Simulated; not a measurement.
Consider the ligand exchange at a B–F bond: `FB1BC1` + NH₃ → `NB1BC1` + H–F.

Gas-phase electronic energies from the program, PBE0-D4/def2-TZVP geometries. CCSD(T)/CBS adds triple-zeta CCSD(T) − MP2 to the extrapolated MP2 energy (def2 sets, frozen cores). This one scheme is used for every species. DFT in def2-TZVPP. B3LYP here is the variant with VWN-RPA as its local correlation; programs differ in this. Each species was taken in one conformer, which may not be the lowest.

`FB1BC1`:

```xyz
7

F    -1.453    0.410    1.597
B    -0.593   -0.199    0.830
B     0.398   -0.956   -0.026
C     0.223    0.445   -0.493
H     1.082   -1.816   -0.454
H     0.752    0.857   -1.351
H    -0.409    1.259   -0.104
```

NH₃:

```xyz
4

N    -0.243   -0.140    0.030
H     0.440   -0.417    0.725
H     0.174   -0.304   -0.878
H    -0.371    0.860    0.122
```

`NB1BC1`:

```xyz
9

N     0.871    0.401   -1.354
B     0.320    0.381   -0.090
B    -0.112    0.433    1.403
C    -0.729   -0.698    0.642
H     1.731    0.884   -1.548
H     0.445   -0.018   -2.164
H    -0.565    1.067    2.296
H    -0.198   -1.438    0.032
H    -1.762   -1.012    0.783
```

H–F:

Cartesian coordinates in Å:
```
F 0.458 -0.008 0.038
H -0.458 0.008 -0.038
```

Problem. Is it downhill or uphill in electronic energy at CCSD(T)/CBS, and by how much? (Estimate.)

Solution. The calculation gave: Uphill: ΔE = +4.4 kcal/mol.

Problem. What do these levels give: PBE-QIDH, r2SCAN, B3LYP, RPA@PBE/def2-TZVPP, SCS-MP2/def2-QZVPP, MP2/CBS(def2)? (An estimate is asked.)

Solution. Computed: PBE-QIDH 4.0, r2SCAN 6.4, B3LYP 5.7, RPA@PBE/def2-TZVPP 4.9, SCS-MP2/def2-QZVPP 4.7, MP2/CBS(def2) 4.4 kcal/mol.

Largest T1 diagnostic among the species: 0.013.

Leaving LDA and LC-ωPBE aside and taking each functional with its dispersion term where it has one, the values, not all of them listed here, spread over 3.6 kcal/mol, from PBE0-D4 to B97M-V. LDA lies −1.2 kcal/mol from PBE without D4. At CCSD(T), def2-SVP lies +1.0 kcal/mol from the extrapolated value and def2-TZVPP +0.3 kcal/mol. From BLYP to BHLYP (50 % exact exchange), in def2-TZVPP and without D4, ΔE moves by −2.0 kcal/mol.

Wall-clock times of runs on species here (2 to 9 atoms): CCSD(T)/def2-SVP single point (4 runs), 0.15 to 2.5 s each; LC-wPBE/def2-TZVPP single point (3 runs), 0.75 to 2.5 s each; B97M-V/def2-TZVPP single point (4 runs), 0.45 to 9.5 s each; CCSD(T)/def2-TZVPP single point (4 runs), 0.25 to 53 s each; PBE0-D4/def2-TZVP relaxation (4 runs), 0.76 to 22 s each; PBE0-D4/def2-TZVP vibrational analysis (4 runs), 1.2 to 94 s each. They ran on 2 threads of AMD EPYC 7R13 or Arm Neoverse V1 (where recorded). Some hosts were shared, so the times are rough. The program was a development build.
